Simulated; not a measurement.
Reactions of AlBrH2O2, SMILES `[OH][Al]([OH])[Br]`.

Computed with an electronic-structure code on PBE0-D4/def2-TZVP structures; ΔE is electronic, products minus reactants. CCSD(T)/CBS is the MP2 limit (def2-TZVPP, def2-QZVPP) plus CCSD(T) − MP2 in def2-TZVPP, frozen cores. This one scheme is used for every species. Functionals use def2-TZVPP. Open shells (•) are unrestricted, without spin–orbit coupling. For Br outer-core shells are correlated without core-valence functions, which leaves a few kJ/mol of doubt a bond. Scalar relativity is left out up to krypton. One conformer a species, not always the lowest.

| reaction | CCSD(T)/CBS(def2) (kcal/mol) |
| --- | --- |
| `[OH][Al]([OH])[Br]` + H–F → `[OH][Al]([F])[Br]` + H₂O | -10.7 |
| `[OH][Al]([OH])[Br]` → `[OH][Al][Br]`• + `[OH]`• | 132.2 |
| `[OH][Al]([OH])[Br]` + `O[SiH3]` → `[OH][Al]([Br])[O][SiH3]` + H₂O | -6.1 |
| `[OH][Al]([OH])[Br]` + HBr → `[OH][Al]([Br])[Br]` + H₂O | -6.5 |
| `[OH][Al]([OH])[Br]` + H₂ → `[OH][AlH][OH]` + HBr | ? |
| `[OH][Al]([OH])[Br]` + `CNC` → `C[N](C)[Al]([OH])[OH]` + HBr | ? |
| `[OH][Al]([OH])[Br]` + NH₃ → `[NH2][Al]([OH])[OH]` + HBr | 18.2 |

Fill in the missing values. (Best estimate.)

The calculation gave: `[OH][Al]([OH])[Br]` + H₂ → `[OH][AlH][OH]` + HBr: +34.0 kcal/mol; `[OH][Al]([OH])[Br]` + `CNC` → `C[N](C)[Al]([OH])[OH]` + HBr: +19.1 kcal/mol.

Largest T1 diagnostic: 0.012, for `[OH][AlH][OH]`.

Wall-clock times of runs on species here (2 to 14 atoms): PBE0-D4/def2-TZVPP single point (16 runs), 0.05 to 3 s each; PBE0-D4/def2-TZVP vibrational analysis (16 runs), 0.15 s to 2.7 min each. They ran on 2 to 4 threads of various AMD EPYC, Arm Neoverse and Intel Xeon processors (where recorded). Some hosts were shared, so the times are rough. The program was a development build.
